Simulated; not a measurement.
Ideal-gas functions of `F[SiH2][Al]1[O][GaH]1` at 298.15 K and 1 bar, from a frequency run at PBE0-D4/def2-TZVP.

Molar mass 162.81 g/mol, point group Cs (symmetry number 1), electronic degeneracy 1, moments of inertia 65.703, 770.627, 830.454 u Å². Harmonic wavenumbers (cm⁻¹, unscaled): 23, 65, 92, 181, 241, 401, 405, 418, 515, 568, 729, 829, 850, 874, 933, 1944, 2199, 2212.

Use S(trans) = R[1.5 ln M + 2.5 ln T − 1.1517]; rotational temperatures θ = 24.2544 K / I; S(rot) = R[ln(√π/σ · √(T³/θAθBθC)) + 1.5]; for each mode x = 1.438777 ν̃/T, S = R[x/(eˣ − 1) − ln(1 − e⁻ˣ)] and H = RT x/(eˣ − 1); 1 cm⁻¹ = 0.0119627 kJ/mol; R = 8.31446 J/(mol·K).

Question: By hand: the entropy, in J/(mol·K).

Answer: Translation 172.4. Rotation: θ = 0.3692, 0.0315, 0.0292 K, giving 121.5. Vibration, mode by mode: 26.60, 17.99, 15.13, 9.70, 7.51, 4.01, 3.95, 3.76, 2.60, 2.13, 1.14, 0.77, 0.71, 0.65, 0.51, 0.01, 0.00, 0.00, in all 97.2. Electronic 0.0. Sum 391.1 J/(mol·K).

Question: By hand: H − E and G − E in kJ/mol, counted from the electronic energy.

Answer: Zero-point energy ½ × 13479 × 0.0119627 = 80.6; thermal vibration 13.6; translation, rotation and pV give 4 RT = 9.9. H − E = 104.1 kJ/mol, and G − E = 104.1 − 298.15 × 391.1/1000 = -12.5 kJ/mol.

Vibration gives 25 % of the entropy, 59.7 J/(mol·K) of it from the modes under 150 cm⁻¹: soft modes count most, and the harmonic formula is weakest for them. The sum counts one conformer and one mirror image; others add a mixing term.

Wall-clock times of runs on this molecule (8 atoms): PBE0-D4/def2-TZVP relaxation, 65 s; PBE0-D4/def2-TZVP vibrational analysis, 84 s. They ran on 4 threads of Intel Xeon Platinum 8488C. The hosts were shared, and the program was a development build.
